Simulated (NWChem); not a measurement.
|  | SMILES | formula | geometry optimised at |
|---|---|---|---|
| A | BC | CH5B | B3LYP/6-31G* (spherical d) |
| B | [GeH3][GeH3] | Ge2H6 | B3LYP/6-31G* (spherical d) |
| C | C(=O)O[Si@@H](O)F | CH3FO3Si | PBE0/def2-SVP |
| D | [SH][GaH][SH] | GaH3S2 | PBE0/def2-SVP |

**Question.** Rank by dipole moment, lowest first, as NWChem gives it at LRC-wPBEh/6-31G*. Flexible species stand in one conformer each, which need not be the lowest.

**Answer.** B (0.00 D), A (0.70 D), C (1.91 D), D (2.70 D)
